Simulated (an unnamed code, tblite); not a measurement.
Cost and result up the ladder for AlMe2Br (C₂H₆AlBr) (10 atoms). Charge 0, multiplicity 1. Geometry: PBE0-D4/def2-SVP.

```xyz
10

Al    0.146   -0.007    0.601
C     1.207    1.124   -0.577
H     0.583    1.926   -1.007
H     1.601    0.545   -1.429
H     2.056    1.598   -0.062
C    -1.344   -1.116    0.018
H    -0.987   -1.922   -0.647
H    -2.070   -0.527   -0.567
H    -1.879   -1.586    0.857
Br    0.687   -0.036    2.812
```

The unnamed code on 4 threads of Intel Xeon Platinum 8488C on a shared host; xTB runs through tblite on one thread. Times are rough, summed over both states, and most runs start from the orbitals of an earlier one. PBE0-D4/def2-TZVP serves as the yardstick here, not as an exact answer. The other state is a triplet.

The xTB rows come from tblite.

xTB has no spin-polarisation term.

| level | functions | wall time | vertical triplet (eV) | difference from PBE0-D4/def2-TZVP (eV) |
| --- | --- | --- | --- | --- |
| GFN1-xTB | 38 | – | 5.01 | -0.22 |
| GFN2-xTB | 32 | – | 4.57 | -0.67 |
| PBE-D4/def2-TZVP | 183 | 4 s | 4.80 | -0.44 |
| r2SCAN-D4/def2-TZVP | 183 | 7.4 s | 4.99 | -0.25 |
| PBE0-D4/def2-TZVP (with forces) | 183 | 8.3 s | 5.23 | 0.00 |
